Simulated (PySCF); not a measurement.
Species: C6H6BF2N.
SMILES: `Nc1cccc(B(F)F)c1`

Torsions of this conformer, `[NH2:1][c:2]1[cH:3][cH:4][cH:5][c:6]([B:7]([F:8])[F:9])[cH:10]1`: C5–C6–B7–F8 -177°, H–N1–C2–C3 22°, H–N1–C2–C3 162°.

The closed-shell ground state was solved at several levels (PySCF, density fitting, gas phase, non-relativistic). Isolated species at its PBE0-D3(BJ)/def2-SVP geometry, gas phase.

| level | basis functions | total energy (Eh) | HOMO (eV) | LUMO (eV) | gap (eV) | dipole (D) |
| --- | --- | --- | --- | --- | --- | --- |
| PBE0/pcSseg-1 | 200 | -511.0692 | -6.22 | -1.27 | 4.95 | 3.69 |
| B3LYP/pcJ-1 | 330 | -511.7021 | -5.98 | -1.42 | 4.56 | 3.71 |
| B97-2/pcSseg-1 | 200 | -511.4592 | -5.99 | -1.29 | 4.70 | 3.68 |

(1) Estimate the row for CAM-B3LYP/def2-SVPD, a basis of 254 functions; the other rows only guide the guess.

(2) Over all these levels, which gives the widest orbital gap and which the narrowest?

(3) How far do the dipole and the HOMO energy spread over the levels?

Answers

(1) Total energy -511.1175 Eh, HOMO -7.46 eV, LUMO -0.29 eV, gap 7.17 eV, dipole 3.60 D.

(2) CAM-B3LYP/def2-SVPD (range-separated hybrid) has the widest, 7.17 eV, and B3LYP/pcJ-1 (global hybrid, 20 % exact exchange) the narrowest, 4.56 eV. Functional and basis both differ between the two, so the spread mixes both effects.

(3) The dipole runs from 3.60 to 3.71 D (mean 3.67 D) and the HOMO from -7.46 to -5.98 eV.

Wall-clock times with 16 atoms in the input: B97-2/pcSseg-1 NMR shielding, 54 s; PBE0/pcSseg-1 NMR shielding, 67 s; B3LYP/pcJ-1 indirect spin-spin coupling, 3.4 min; TDDFT CAM-B3LYP/def2-SVPD, 5.8 min. They ran on one thread of Arm Neoverse N1. This isn't a like-for-like benchmark. The hosts were shared with other jobs.
